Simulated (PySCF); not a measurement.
Geometries of 2 isomers of C4H5FSi, from PySCF, PBE0-D3(BJ)/def2-SVP geometry optimisation, gas phase. One conformer each, no zero-point energy, no frequencies.

Task: Which isomer lies lower at this level?
A.
```xyz
11
angstrom
C      2.985   -0.869    0.555
C      1.954   -0.228    0.481
Si     0.399    0.744    0.367
C     -1.022   -0.446    0.123
C     -2.287   -0.047    0.030
F     -2.628    1.239    0.106
H      3.898   -1.435    0.620
H      0.233    1.532    1.623
H      0.510    1.695   -0.777
H     -0.839   -1.521    0.048
H     -3.162   -0.691   -0.113
```
B.
```xyz
11
angstrom
F     -2.348    1.537   -0.382
C     -1.237    0.835   -0.194
C     -0.048    1.388    0.107
C      1.053    0.419    0.270
C      0.788   -0.897    0.111
Si    -1.028   -1.047   -0.294
H      0.104    2.465    0.223
H      2.052    0.796    0.516
H      1.557   -1.664    0.218
H     -1.852   -1.770    0.720
H     -1.340   -1.586   -1.651
```

Result: B. That is `FC1=CC=C[SiH2]1`, 29.8 kcal/mol below the other.

```
         SMILES                   atoms numbered as above      E (Eh)  relative (kcal/mol)  relative (kJ/mol)  dipole (D)
FC1=CC=C[SiH2]1  [F:1][C:2]1=[CH:3][CH:4]=[CH:5][SiH2:6]1  -544.03984                  0.0                0.0        1.29
C#C[SiH2]/C=C\F  [CH:1]#[C:2][SiH2:3]/[CH:4]=[CH:5]\[F:6]  -543.99237                 29.8              124.6        1.68
```

As drawn, the higher has a C≡C bond, which the lower lacks.

Time and hardware: of two timed runs behind this (PBE0-D3(BJ)/def2-SVP geometry optimisation; inputs of 11 atoms), the shorter took 37 s of wall time and the longer 76 s, on one thread of Arm Neoverse V1 (where recorded). Some hosts were shared with other jobs.
